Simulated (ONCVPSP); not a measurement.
## PBE ONCV dataset for C (Z = 6), scalar-relativistic all-electron reference.

The input file (ONCVPSP 4.0.1):

```
# ATOM AND REFERENCE CONFIGURATION
# atsym  z   nc   nv     iexc    psfile
  C 6.00    1    2        4      upf
#
#   n    l    f
    1    0    2.00
    2    0    1.75
    2    1    2.25
#
# PSEUDOPOTENTIAL AND OPTIMIZATION
# lmax
    1
#
#   l,   rc,      ep,       ncon, nbas, qcut
    0    1.35    0.00    4    8    5.90
    1    2.60    0.00    4    8    4.20
#
# LOCAL POTENTIAL
# lloc, lpopt,  rc(5),   dvloc0
    4    5    0.95    0.00
#
# VANDERBILT-KLEINMAN-BYLANDER PROJECTORs
# l, nproj, debl
    0    3    1.50
    1    2    3.90
#
# MODEL CORE CHARGE
# icmod, fcfact, rcfact
    0    0.00    0.00
#
# LOG DERIVATIVE ANALYSIS
# epsh1, epsh2, depsh
   -2.00    5.00    0.02
#
# OUTPUT GRID
# rlmax, drl
    6.00    0.01
#
# TEST CONFIGURATIONS
# ncnf
    4
# nvcnf
#   n    l    f
    2
    2    0    2.00
    2    1    2.00
#
    2
    2    0    2.00
    2    1    1.00
#
    2
    2    0    2.00
    2    1    0.00
#
    2
    2    0    1.00
    2    1    3.00
#
```

Command:

```bash
oncvpsp.x < C.dat > C.out
```

Output (shortened: citation, most of the input echo, consistency checks and plot data are left out):

```
ONCVPSP  (Optimized Norm-Conservinng Vanderbilt PSeudopotential)
scalar-relativistic version 4.0.1

#   n    l    f        energy (Ha)
    1    0    2.00    -1.0055784E+01
    2    0    1.75    -5.0969697E-01
    2    1    2.25    -1.9835194E-01

Reference configufation results
  iterations    25
  all-electron total energy (Ha)   -3.76870049D+01

Begin loop to  construct optimized pseudo wave functions
and semi-local pseudopoentials for all angular momenta

   Wellstate for l =  0  n =  3
     eigenvalue =   0.9903
     asymptotic potential =   1.4903
     half-point radius =  2.8030

   Wellstate for l =  0  n =  4
     eigenvalue =   2.4903
     asymptotic potential =   2.9903
     half-point radius =  3.1476

Calculating optimized projector #   1

 for l=   0

    Fraction of norm inside rc  0.436679
    Optimizing pswf for qcut=   5.88 a_B^-1,  ecut=  17.31 Ha
    Residual kinetic energy error=  3.17D-04 Ha

    Energy error per electron        Cutoff
         Ha          eV             Ha
         0.01000     0.27211        9.09
         0.00100     0.02721       14.69
         0.00010     0.00272       41.40
         0.00001     0.00027       92.29

Calculating optimized projector #   2

 for l=   0

    Fraction of norm inside rc  0.173153
    Optimizing pswf for qcut=   5.88 a_B^-1,  ecut=  17.31 Ha
    Residual kinetic energy error=  5.04D-04 Ha

    Energy error per electron        Cutoff
         Ha          eV             Ha
         0.01000     0.27211        9.99
         0.00100     0.02721       15.77
         0.00010     0.00272       29.44
         0.00001     0.00027       61.56

Calculating optimized projector #   3

 for l=   0

    Fraction of norm inside rc  0.089589
    Optimizing pswf for qcut=   5.88 a_B^-1,  ecut=  17.31 Ha
    Residual kinetic energy error=  9.72D-04 Ha

    Energy error per electron        Cutoff
         Ha          eV             Ha
         0.01000     0.27211       11.32
         0.00100     0.02721       17.20
         0.00010     0.00272       33.69
         0.00001     0.00027       87.20

   Wellstate for l =  1  n =  6
     eigenvalue =   3.7016
     asymptotic potential =   4.2016
     half-point radius =  4.6710

Calculating optimized projector #   1

 for l=   1

    Fraction of norm inside rc  0.824129
    Optimizing pswf for qcut=   4.20 a_B^-1,  ecut=   8.83 Ha
    Residual kinetic energy error=  1.55D-04 Ha

    Energy error per electron        Cutoff
         Ha          eV             Ha
         0.01000     0.27211        5.83
         0.00100     0.02721        7.49
         0.00010     0.00272       10.30
         0.00001     0.00027       29.05

Calculating optimized projector #   2

 for l=   1

    Fraction of norm inside rc  0.173951
    Optimizing pswf for qcut=   4.20 a_B^-1,  ecut=   8.83 Ha
    Residual kinetic energy error=  2.71D-02 Ha

    Energy error per electron        Cutoff
         Ha          eV             Ha
         0.01000     0.27211       12.78
         0.00100     0.02721       36.94
         0.00010     0.00272       43.42
         0.00001     0.00027       62.33

Construct Vanderbilt / Kleinmman-Bylander projectors

B matrix Hermiticity error, ll=   0
   1   2    7.0533E-05
   1   3   -1.2703E-04
   2   3    5.5581E-05

  Orthonormal projector coefficients  1.5229E+01  6.1438E+00  1.1720E+00

B matrix Hermiticity error, ll=   1
   1   2   -2.7008E-05

  Orthonormal projector coefficients -7.3530E+00 -1.0269E+00

Pseudoatom total energy   -5.172773

Diagnostic tests using Vanderbilt-Kleinman-Bylander pseudopotentials
  1 or more projectors used as specified by nproj input data

   l    rcore       rmatch      e in        delta e   norm test  slope test

   0   1.3524621   1.3935258  -0.5096970  -0.0000046   1.0000269   1.0000486
   0   1.3524621   1.3935258   0.9903030   0.0000009   1.0001152   1.0001152
   0   1.3524621   1.3935258   2.4903030   0.0000045   1.0001854   1.0001854

   1   2.6115779   2.6908711  -0.1983519  -0.0000005   0.9999819   0.9999840
   1   2.6115779   2.6908711   3.7016481   0.0000488   0.9997095   0.9997095

 Testing for bound ghosts
   n   l    E NL Schr. Eq   E Basis Diag.   E Cutoff

   1   0       -0.509702       -0.498533    189.88

   2   1       -0.198352       -0.198091     44.37

 Testing for highly-localized positive-energy ghosts
       l    <radius>/rc     E Basis Diag.   E Cutoff

       1        0.365811        3.358510     44.37  WARNING - GHOST(+)

Test configuration 0

   n   l     f        eae           eps        diff
   1   0  2.0000  -10.05578387
   2   0  1.7500   -0.50969697   -0.50970154   -4.57D-06
   2   1  2.2500   -0.19835194   -0.19835244   -4.98D-07

    Total energies and differences
      AE_ref= -3.76870049D+01  AE_tst= -3.76870049D+01  dif=  0.00D+00
      PS_ref= -5.17277280D+00  PS_tst= -5.17277280D+00  dif=  1.69D-14
      PSP excitation error= -1.69D-14

Test configuration 1

   n   l     f        eae           eps        diff
   1   0  2.0000  -10.04653975
   2   0  2.0000   -0.50533470   -0.50379815    1.54D-03
   2   1  2.0000   -0.19423794   -0.19319547    1.04D-03

    Total energies and differences
      AE_ref= -3.76870049D+01  AE_tst= -3.77648101D+01  dif= -7.78D-02
      PS_ref= -5.17277280D+00  PS_tst= -5.25051834D+00  dif= -7.77D-02
      PSP excitation error= -5.96D-05

Test configuration 2

   n   l     f        eae           eps        diff
   1   0  2.0000  -10.59828850
   2   0  2.0000   -0.94660504   -0.93921441    7.39D-03
   2   1  1.0000   -0.62491307   -0.60865110    1.63D-02

    Total energies and differences
      AE_ref= -3.76870049D+01  AE_tst= -3.73656641D+01  dif=  3.21D-01
      PS_ref= -5.17277280D+00  PS_tst= -4.85784667D+00  dif=  3.15D-01
      PSP excitation error=  6.41D-03

Test configuration 3

   n   l     f        eae           eps        diff
   1   0  2.0000  -11.33875003
   2   0  2.0000   -1.48389780   -1.44900987    3.49D-02

    Total energies and differences
      AE_ref= -3.76870049D+01  AE_tst= -3.64779494D+01  dif=  1.21D+00
      PS_ref= -5.17277280D+00  PS_tst= -4.00833115D+00  dif=  1.16D+00
      PSP excitation error=  4.46D-02

Test configuration 4

   n   l     f        eae           eps        diff
   1   0  2.0000  -10.08204617
   2   0  1.0000   -0.52188039   -0.52613955   -4.26D-03
   2   1  3.0000   -0.20992004   -0.21296122   -3.04D-03

    Total energies and differences
      AE_ref= -3.76870049D+01  AE_tst= -3.74532557D+01  dif=  2.34D-01
      PS_ref= -5.17277280D+00  PS_tst= -4.93854212D+00  dif=  2.34D-01
      PSP excitation error= -4.81D-04
```

The run took about 2.2 s on one core of a shared server CPU.
